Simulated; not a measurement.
All-electron atom: Mt in [Rn] 5f14 6d7 7s2 (a chosen configuration; the ground configuration is not known). All-electron calculation, Dirac Kohn-Sham, BLYP, spin-unpolarised, spherical densities, finite nucleus; open shells fill j = l - 1/2 first; Fermi nuclear charge, rms radius 6.02 fm (estimated from 0.836 A^(1/3) + 0.57 fm). Program: a radial shooting solver on a logarithmic mesh with Libxc functionals. Some entries of the table are withheld. Estimate them.

| orbital | occ. | eigenvalue (hartree) | <r> (bohr) |
|---|---|---|---|
| 1s1/2 | 2 | -6533.796 | 0.01034 |
| 2s1/2 | 2 | -1309.704 | 0.04245 |
| 2p1/2 | 2 | -1274.708 | 0.03319 |
| 2p3/2 | 4 | -933.0170 | 0.04605 |
| 3s1/2 | 2 | -347.9012 | 0.1121 |
| 3p1/2 | 2 | -330.8455 | (1) |
| 3p3/2 | 4 | -248.7688 | (2) |
| 3d3/2 | 4 | -221.9143 | 0.1082 |
| 3d5/2 | 6 | -207.4029 | 0.1145 |
| 4s1/2 | 2 | (3) | 0.2407 |
| 4p1/2 | 2 | -89.26245 | 0.2364 |
| 4p3/2 | 4 | -66.14714 | 0.2786 |
| 4d3/2 | 4 | -53.20233 | 0.2704 |
| 4d5/2 | 6 | -49.36037 | 0.2818 |
| 4f5/2 | 6 | -32.33929 | 0.2615 |
| 4f7/2 | 8 | -31.22239 | 0.2669 |
| 5s1/2 | 2 | -24.37606 | 0.4793 |
| 5p1/2 | 2 | -20.73898 | (4) |
| 5p3/2 | 4 | -14.27638 | (5) |
| 5d3/2 | 4 | -8.96639 | 0.6108 |
| 5d5/2 | 6 | -8.03765 | 0.6372 |
| 6s1/2 | 2 | -4.05722 | 1.003 |
| 6p1/2 | 2 | -2.81393 | 1.082 |
| 5f5/2 | 6 | -1.88250 | 0.7684 |
| 5f7/2 | 8 | -1.70196 | 0.7880 |
| 6p3/2 | 4 | -1.58706 | 1.330 |
| 7s1/2 | 2 | (6) | 2.723 |
| 6d3/2 | 4 | -0.25384 | 1.903 |
| 6d5/2 | 3 | -0.17407 | 2.099 |
| 7p1/2 | 0 | -0.08824 | 3.727 |

Answer. 
(1) 3p1/2 <r> (bohr): 0.1038
(2) 3p3/2 <r> (bohr): 0.1267
(3) 4s1/2 eigenvalue (hartree): -97.53935
(4) 5p1/2 <r> (bohr): 0.4883
(5) 5p3/2 <r> (bohr): 0.5730
(6) 7s1/2 eigenvalue (hartree): -0.28952

The run behind this took 0.29 s of wall time on one thread (processor not recorded).
